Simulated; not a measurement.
Ti+, configuration [Ar] 3d1.75 4s1.25 (fractional occupations, a model configuration). All-electron calculation, scalar-relativistic Kohn-Sham, SCAN, spin-unpolarised, spherical densities, finite nucleus; meta-GGA in the generalised Kohn-Sham scheme; Fermi nuclear charge, rms radius 3.5921 fm. Program: a radial shooting solver on a logarithmic mesh with Libxc functionals.

Local quantities along the radius. ELF = 1/(1 + alpha^2) is the electron localisation function; alpha = (tau - tau_W)/tau_unif compares the Pauli kinetic energy density with that of the uniform gas. tau is taken from the large components.

```
   r/bohr * ELF (the largest magnitude, 1, reaches the edge; | marks zero)
 0.003437 |                                                      *
 0.004511 |                                                      *
 0.005921 |                                                      *
 0.007772 |                                                      *
   0.0102 |                                                      *
  0.01339 |                                                      *
  0.01758 |                                                      *
  0.02307 |                                                      *
  0.03028 |                                                      *
  0.03975 |                                                     *
  0.05217 |                                                   *
  0.06848 |                                        *
  0.08989 |                    *
    0.118 |              *
   0.1549 |                         *
   0.2033 |                                         *
   0.2668 |                                              *
   0.3502 |                                       *
   0.4597 |           *
   0.6034 |         *
    0.792 |                                      *
     1.04 |                                             *
    1.364 |                                    *
    1.791 |            *
    2.351 |     *
    3.086 |                   *
     4.05 |                                    *
    5.316 |                                   *
    6.978 |              *
    9.159 |*
```

On this mesh the ELF has minima near r = 0.12, 0.53, 2.4 bohr, which separate the shells, and maxima near 0.27 (0.85), 1.0 (0.83), 4.6 (0.70).

Run time: the run behind this needed 0.22 s of wall time on one thread of Arm Neoverse N1. The host was shared with other jobs, which can slow a run.
